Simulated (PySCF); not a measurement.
C₃H₁₂N₂Si. Atoms are numbered in the order given.

```xyz
18

C     -1.6300    -0.9844     1.1943
C     -1.0828     0.2090     0.3977
C     -1.6993     0.2909    -1.0070
Si     0.8214     0.1232     0.3077
N      1.4973    -1.2146    -0.5835
N      1.3276     1.5639    -0.5394
H     -2.7394    -0.9626     1.2590
H     -1.2335    -1.0116     2.2304
H     -1.3482    -1.9442     0.7090
H     -1.3313     1.1453     0.9518
H     -1.4625    -0.6236    -1.5934
H     -2.8072     0.3735    -0.9667
H     -1.3073     1.1549    -1.5804
H      1.3413    -0.0896     1.7153
H      1.6444    -2.1076    -0.1095
H      1.2362    -1.3551    -1.5624
H      0.8776     2.4531    -0.3081
H      2.3280     1.7044    -0.7028
```

Geometry: PBE-D3(BJ)/def2-SVP. This is a generated structure with no PubChem entry under its InChIKey; it may be hypothetical. Other conformers were not sampled.

Calculation: PySCF with HF/def2-TZVP.

Atomic charges (e):

| atom | Löwdin | meta-Löwdin |
|---|---|---|
| C1 | -0.29 | ? |
| C2 | -0.39 | ? |
| C3 | -0.29 | ? |
| Si4 | 0.18 | ? |
| N5 | -0.29 | -0.78 |
| N6 | -0.29 | -0.78 |
| H7 | 0.11 | 0.08 |
| H8 | 0.11 | 0.09 |
| H9 | 0.11 | 0.08 |
| H10 | 0.14 | 0.07 |
| H11 | 0.11 | 0.08 |
| H12 | 0.11 | 0.08 |
| H13 | 0.12 | 0.09 |
| H14 | -0.06 | -0.19 |
| H15 | 0.15 | ? |
| H16 | 0.15 | ? |
| H17 | 0.15 | ? |
| H18 | 0.16 | ? |

### Question
Fill in the missing entries. (The exact figures need the calculation; the answer reports its results.)

### Answer

- C1, meta-Löwdin: -0.27
- C2, meta-Löwdin: -0.31
- C3, meta-Löwdin: -0.27
- Si4, meta-Löwdin: 1.12
- H15, meta-Löwdin: 0.23
- H16, meta-Löwdin: 0.22
- H17, meta-Löwdin: 0.22
- H18, meta-Löwdin: 0.23

Computed Mayer and Wiberg (Löwdin basis) orders of the bonds:
```json
[
 {"bond": "C1–C2", "Mayer": "0.96", "Wiberg": "1.25"},
 {"bond": "C2–C3", "Mayer": "0.96", "Wiberg": "1.24"},
 {"bond": "C2–Si4", "Mayer": "0.94", "Wiberg": "0.98"},
 {"bond": "Si4–N5", "Mayer": "1.05", "Wiberg": "1.45"},
 {"bond": "Si4–N6", "Mayer": "1.07", "Wiberg": "1.44"},
 {"bond": "C1–H7", "Mayer": "0.99", "Wiberg": "0.91"},
 {"bond": "C1–H8", "Mayer": "0.99", "Wiberg": "0.91"},
 {"bond": "C1–H9", "Mayer": "0.98", "Wiberg": "0.91"},
 {"bond": "C2–H10", "Mayer": "0.95", "Wiberg": "0.81"},
 {"bond": "C3–H11", "Mayer": "0.98", "Wiberg": "0.91"},
 {"bond": "C3–H12", "Mayer": "0.99", "Wiberg": "0.91"},
 {"bond": "C3–H13", "Mayer": "0.98", "Wiberg": "0.91"},
 {"bond": "Si4–H14", "Mayer": "0.98", "Wiberg": "0.90"},
 {"bond": "N5–H15", "Mayer": "0.92", "Wiberg": "0.96"},
 {"bond": "N5–H16", "Mayer": "0.92", "Wiberg": "0.96"},
 {"bond": "N6–H17", "Mayer": "0.92", "Wiberg": "0.96"},
 {"bond": "N6–H18", "Mayer": "0.92", "Wiberg": "0.96"}
]
```
